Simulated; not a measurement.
Consider the substitution at a C–Sn bond: `[CH3][SnH2][Cl]` + `CBNC` → `CBN(C)C` + `[Cl][SnH3]`.

Gas-phase electronic energies from the program, PBE0-D4/def2-TZVP geometries. CBS: MP2 limit from def2 TZ/QZ plus the TZ coupled-cluster correction, frozen cores. Elements past krypton have def2 core potentials. For Sn outer-core shells are correlated without core-valence functions, which leaves a few kJ/mol of doubt a bond. Each species was taken in one conformer, which may not be the lowest.

`[CH3][SnH2][Cl]`:

Z-matrix (Å, degrees):
```
C
Sn 1 2.127
H 1 1.091 2 110.1
H 1 1.089 2 109.2 3 -120.2
H 1 1.089 2 109.3 3 120.2
Cl 2 2.342 1 105.7 3 179.3
H 2 1.705 1 113.6 3 64.1
H 2 1.705 1 113.7 3 -65.4
```

`CBNC`:

Z-matrix (Å, degrees):
```
C
B 1 1.569
H 1 1.094 2 114.2
H 1 1.095 2 110.5 3 -121.8
H 1 1.095 2 110.5 3 121.8
N 2 1.389 1 121.9 3 0.2
H 2 1.204 1 121.2 3 -179.8
C 6 1.443 2 127.1 1 180.0
H 6 1.009 2 119.0 1 0.0
H 8 1.090 6 109.0 2 0.0
H 8 1.095 6 111.7 2 -119.4
H 8 1.095 6 111.7 2 119.5
```

`CBN(C)C`:

Z-matrix (Å, degrees):
```
C
B 1 1.570
H 1 1.092 2 116.7
H 1 1.096 2 109.5 3 122.6
H 1 1.096 2 109.5 3 -122.6
N 2 1.395 1 125.7 3 0.3
H 2 1.204 1 118.8 3 -179.8
C 6 1.444 2 125.5 1 0.0
C 6 1.445 2 122.2 1 -180.0
H 8 1.087 6 110.9 2 0.0
H 8 1.097 6 110.8 2 120.4
H 8 1.097 6 110.8 2 -120.4
H 9 1.089 6 109.8 2 -0.0
H 9 1.097 6 111.0 2 120.3
H 9 1.097 6 111.0 2 -120.3
```

`[Cl][SnH3]`:

```xyz
5

Cl   -1.776   -1.157   -0.356
Sn    0.153    0.099    0.031
H     0.224    0.347    1.711
H    -0.049    1.548   -0.837
H     1.448   -0.837   -0.549
```

```json
{"species": "`[CH3][SnH2][Cl]`", "CCSD(T)/CBS(def2) energy (Eh)": "-714.90153"}
{"species": "`CBNC`", "CCSD(T)/CBS(def2) energy (Eh)": "-160.46148"}
{"species": "`CBN(C)C`", "CCSD(T)/CBS(def2) energy (Eh)": "-199.71235"}
{"species": "`[Cl][SnH3]`", "CCSD(T)/CBS(def2) energy (Eh)": "-675.62576"}
```

Task: Work out ΔE.

Result: ΔE = (-199.71235) + (-675.62576) − (-714.90153) − (-160.46148) = 0.02490 Eh = +65.4 kJ/mol.

Task: What do rigid-rotor, harmonic-oscillator terms from PBE0-D4/def2-TZVP frequencies (298.15 K, 1 bar) make of the CCSD(T)/CBS value? (Best estimate.)

Result: Computed: ΔZPE = -3.9 kJ/mol, ΔH = +59.8 kJ/mol, ΔS = -25 J/(mol·K), ΔG = +67.2 kJ/mol.

Largest T1 diagnostic among the species: 0.012.

From BLYP to BHLYP (50 % exact exchange), in def2-TZVPP and without D4, ΔE moves by −3.5 kJ/mol. Leaving LDA and LC-ωPBE aside and taking each functional with its dispersion term where it has one, the values, not all of them listed here, spread over 8.9 kJ/mol, from B97M-V to B2PLYP. LDA lies −14.9 kJ/mol from PBE without D4. At CCSD(T), def2-SVP lies −23.4 kJ/mol from the extrapolated value and def2-TZVPP −5.8 kJ/mol.

Wall-clock times of runs on species here (5 to 15 atoms): PBE0-D4/def2-TZVPP single point (4 runs), 1.1 to 5.5 s each on 2 threads; CCSD(T)/def2-SVP single point (4 runs), 0.65 to 18 s each on 2 threads; LC-wPBE/def2-TZVPP single point, 6.5 s on 2 threads; PBE0-D4/def2-TZVP relaxation (4 runs), 5.5 to 59 s each on 2 threads, plus one NVIDIA H100 GPU for one of the runs; CCSD(T)/def2-TZVPP single point (4 runs), 5.5 s to 2.3 min each on 2 threads, plus one NVIDIA H100 GPU for one of the runs; PBE0-D4/def2-TZVP vibrational analysis (4 runs), 15 s to 3.1 min each on 2 threads, plus one NVIDIA H100 GPU for one of the runs. The processor wasn't recorded. Some GPUs were shared with other jobs. The program was a development build.
